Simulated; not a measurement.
Molecular dynamics of ClH$_{3}$OZn

input.yaml

```yaml
crystal:
  periodic: [false, false, false]
  atoms:
    - { symbol: Zn, position_ang: [0.309851, 0.152991, -0.082204] }
    - { symbol: O, position_ang: [-0.186486, 0.2277, 1.80748] }
    - { symbol: H, position_ang: [-0.646699, -0.432801, 2.339034] }
    - { symbol: Cl, position_ang: [-0.254227, -0.109152, -2.111107] }
    - { symbol: H, position_ang: [1.818062, 0.422386, 0.942489] }
    - { symbol: H, position_ang: [1.085598, 0.289677, 1.609206] }
basis:
  gaussian: { orbitals: def2-TZVP }
hamiltonian:
  xc: b3lyp
  dispersion: d4
md:
  timestep: 0.5
  n_steps: 200
  ensemble: nve
  temperature: 300.0
  initial_velocities: maxwell_boltzmann
  seed: 8587
```

Command:

```bash
$ dft run input.yaml --threads 4 --pin off --max-ram 5120MiB --backend cpu --events-out ev --progress --plain --runs-dir out
```

It starts at the highest image of a converged band, a first-order saddle point between two minima.

Output, in part (step lines, the closing report, with atoms numbered from 0):

```
md step     0: t =     0.00 fs  T =   300.0 K  F+E_penalty+E_count = -63042.12518161 eV  E_kin = 0.155112 eV  conserved = -63041.97006962 eV  (28 SCF iters)
[... lines left out ...]
Total energy: -63042.87014984 eV, -2316.7827460145 hartree
Atom 0 at     0.877142     0.237519    -0.430748 Å, force     1.801210     0.489773     0.572815 eV/Å
Atom 1 at    -1.396999    -0.095468     2.426797 Å, force    -1.940439     1.355571    -1.069678 eV/Å
Atom 2 at    -2.217451     0.363308     2.048750 Å, force     1.343364    -1.436523     0.409532 eV/Å
Atom 3 at    -0.664022    -0.159699    -1.751208 Å, force    -0.841252    -0.207628    -0.424018 eV/Å
Atom 4 at     2.349089     0.666460     0.088341 Å, force    -1.069500    -0.315420    -0.047008 eV/Å
Atom 5 at    -1.044562     0.673910     2.873594 Å, force     0.706617     0.114227     0.558357 eV/Å
Dipole moment:    -0.037957     0.431691     0.412762 e Å
```

The steps, from the saved trajectory:

```csv
time (fs),T (K),potential energy less start (eV),conserved less start (meV/atom)
0,300,0.000,0.00
3,249,0.027,0.05
6,300,0.001,0.10
9,765,-0.241,-0.09
12,831,-0.271,0.50
15,1415,-0.579,-0.34
18,1230,-0.480,0.08
21,1374,-0.553,0.37
24,1866,-0.813,-0.56
27,1358,-0.546,0.14
30,1309,-0.519,0.44
33,1859,-0.810,-0.57
36,1506,-0.623,0.10
39,1509,-0.623,0.25
42,2024,-0.895,-0.63
45,1739,-0.744,0.11
48,1661,-0.702,0.33
51,2016,-0.890,-0.49
54,1797,-0.774,0.03
57,1697,-0.720,0.33
60,1682,-0.716,-0.35
63,1414,-0.575,0.10
66,1570,-0.655,0.31
69,1735,-0.744,-0.37
72,1496,-0.618,0.03
75,1752,-0.749,0.33
78,1947,-0.854,-0.32
81,1622,-0.684,0.01
84,1745,-0.745,0.39
87,2108,-0.937,-0.42
90,1735,-0.742,-0.06
93,1582,-0.661,0.33
96,1824,-0.790,-0.41
99,1589,-0.667,-0.15
```

The run went to its last step. The conserved energy stayed within 1.2 meV per atom of its start (net change -0.73 meV per atom), so the integration is sound. The kinetic energy rose, since the run started high on the potential surface and went downhill. It ends in pieces (ClHZn + H2O), so much of that is their flight and rotation, not heat. A run of 0.1 ps of so small a system gives no equilibrium averages. The orbitals stay closed-shell, which can raise the energy where a bond breaks towards radicals; this wasn't checked here.

Between its relaxed ends the band would form Zn1–H5, O2–H6 and break H5–H6. These pairs go: Zn1–H5 1.84 → 1.62 Å, O2–H6 1.29 → 0.96 Å, H5–H6 1.00 → 4.39 Å. In the last frame they stand as after the step (other bonds may differ from the relaxed reactants and products). Also parted: Zn1–O2 1.96 → 3.67 Å, Zn1–H6 1.87 → 3.85 Å. It ends as ClHZn + H2O. Pairs count as bonded within 1.25 times the sum of covalent radii (0.12 Å more for H–H).

Last frame:

```xyz
6
Properties=species:S:1:pos:R:3
Zn 0.877 0.237 -0.431
O -1.397 -0.096 2.427
H -2.217 0.363 2.049
Cl -0.664 -0.160 -1.751
H 2.349 0.666 0.088
H -1.045 0.674 2.874
```

Run time: 5.2 min on 4 threads of Arm Neoverse V1 (shared host), peak memory 0.33 GiB.
